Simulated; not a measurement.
Ideal-gas functions of `FBOCS` at 800 K and 1 bar, from a frequency run at PBE0-D4/def2-TZVP.

Molar mass 93.92 g/mol, point group C1 (symmetry number 1), electronic degeneracy 1, moments of inertia 37.871, 304.492, 320.969 u Å². Harmonic wavenumbers (cm⁻¹, unscaled): 60, 135, 239, 306, 369, 537, 721, 808, 919, 1008, 1077, 1100, 1209, 1312, 1341, 1447, 1491, 2628, 2711, 3075, 3151.

Use S(trans) = R[1.5 ln M + 2.5 ln T − 1.1517]; rotational temperatures θ = 24.2544 K / I; S(rot) = R[ln(√π/σ · √(T³/θAθBθC)) + 1.5]; for each mode x = 1.438777 ν̃/T, S = R[x/(eˣ − 1) − ln(1 − e⁻ˣ)] and H = RT x/(eˣ − 1); 1 cm⁻¹ = 0.0119627 kJ/mol; R = 8.31446 J/(mol·K).

Q: By hand: the entropy, in J/(mol·K).

A: Translation 186.0. Rotation: θ = 0.6404, 0.0797, 0.0756 K, giving 123.7. Vibration, mode by mode: 26.83, 20.10, 15.40, 13.38, 11.87, 8.92, 6.71, 5.90, 5.02, 4.42, 4.01, 3.88, 3.32, 2.87, 2.76, 2.37, 2.23, 0.43, 0.38, 0.22, 0.19, in all 141.2. Electronic 0.0. Sum 450.9 J/(mol·K).

Q: By hand: H − E and G − E in kJ/mol, counted from the electronic energy.

A: Zero-point energy ½ × 25644 × 0.0119627 = 153.4; thermal vibration 55.1; translation, rotation and pV give 4 RT = 26.6. H − E = 235.1 kJ/mol, and G − E = 235.1 − 800 × 450.9/1000 = -125.6 kJ/mol.

Vibration gives 31 % of the entropy, 46.9 J/(mol·K) of it from the modes under 150 cm⁻¹: soft modes count most, and the harmonic formula is weakest for them. The sum counts one conformer and one mirror image; others add a mixing term.

Wall times of runs on this molecule (9 atoms): PBE0-D4/def2-TZVP relaxation, 63 s; PBE0-D4/def2-TZVP vibrational analysis, 5.4 min. They ran on 2 threads of Intel Xeon Platinum 8259CL. The hosts were shared, and the program was a development build.
